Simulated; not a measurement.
Reactions of CH$_{8}$ClNSi$_{2}$, SMILES `CN[SiH]([SiH3])Cl`.

Isolated molecules relaxed with PBE0-D4/def2-TZVP; ΔE leaves out vibrations. CCSD(T)/CBS adds triple-zeta CCSD(T) − MP2 to the extrapolated MP2 energy (def2 sets, frozen cores). This one scheme is used for every species. Functionals use def2-TZVPP. Each species was taken in one conformer, which may not be the lowest.

```csv
reaction,CCSD(T)/CBS(def2) (eV)
`CN[SiH]([SiH3])Cl` + NH₃ → `CN[SiH](N)[SiH3]` + HCl,0.61
`CN[SiH]([SiH3])Cl` + `[OH][AlH][SiH3]` → `[SiH3][O][AlH][SiH3]` + `CN[SiH2]Cl`,-1.14
`CN[SiH]([SiH3])Cl` → `NC([SiH3])[SiH2]Cl`,?
`CN[SiH]([SiH3])Cl` → `CN[SiH3]` + `[SiH]Cl`,?
`CN[SiH]([SiH3])Cl` → `CN([SiH3])[SiH2]Cl`,-0.57
`CN[SiH]([SiH3])Cl` + CH₃OH → `CO[SiH]([SiH3])Cl` + CH₃NH₂,-0.39
`CN[SiH]([SiH3])Cl` + H₂O → `O[SiH]([SiH3])Cl` + CH₃NH₂,-0.31
`CN[SiH]([SiH3])Cl` + `BO` → `BO[SiH]([SiH3])Cl` + CH₃NH₂,?
`CN[SiH]([SiH3])Cl` + H–F → `F[SiH]([SiH3])Cl` + CH₃NH₂,-0.68
`CN[SiH]([SiH3])Cl` + `C=CN[SiH2]Cl` → `C=CN([SiH3])[SiH2]Cl` + `CN[SiH2]Cl`,-0.43
```

(1) Fill in the missing values. (Estimate.)

Largest T1 diagnostic: 0.014, for `BO`.

Answers

(1) The calculation gave: `CN[SiH]([SiH3])Cl` → `NC([SiH3])[SiH2]Cl`: +0.79 eV; `CN[SiH]([SiH3])Cl` → `CN[SiH3]` + `[SiH]Cl`: +2.25 eV; `CN[SiH]([SiH3])Cl` + `BO` → `BO[SiH]([SiH3])Cl` + CH₃NH₂: -0.24 eV.

Wall times of runs on species here (2 to 15 atoms): PBE0-D4/def2-TZVPP single point (22 runs), 0.15 to 7 s each on 2 to 4 threads, plus one NVIDIA H100 GPU for 2 of the runs; PBE0-D4/def2-TZVP vibrational analysis (17 runs), 0.8 s to 6.6 min each on 2 to 4 threads. They ran on various AMD EPYC, Arm Neoverse and Intel Xeon processors (where recorded). Some hosts and some GPUs were shared with other jobs. The program was a development build.
